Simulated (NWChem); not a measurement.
System: Ga₂H₄Cl₂; SMILES of its parts [Cl][GaH2].[Cl][GaH2]

```xyz
8

Ga     0.0000    -1.6924     0.0000
Ga     0.0000     1.6924     0.0000
Cl     1.6971     0.0000     0.0000
H      0.0000    -2.3010     1.4419
H      0.0000    -2.3010    -1.4419
Cl    -1.6971     0.0000     0.0000
H      0.0000     2.3010     1.4419
H      0.0000     2.3010    -1.4419
```
Atoms are numbered in this order, from 1.

Program: NWChem. Coordinates come from a PBE-D3(BJ)/def2-SVP optimisation. Level B3LYP/def2-SVP: single points from the atomic guess with DIIS by default; each run changes one setting, and all converged runs end within 0.3 mHa of each other. cgmin counts macro-iterations, each dearer than a DIIS step.

Problem. Which setting needs the most SCF iterations, or fails (DIIS on 3 Fock matrices; no DIIS, 40 % damping; defaults; quadratically convergent solver (cgmin); occupation smearing of 0.005 Ha)?

Solution. no DIIS, 40 % damping, with 14 against 7 for the defaults.
| setting | SCF iterations |
|---|---|
| defaults | 7 |
| DIIS on 3 Fock matrices | 7 |
| occupation smearing of 0.005 Ha | 7 |
| no DIIS, 40 % damping | 14 |
| quadratically convergent solver (cgmin) | 4 |
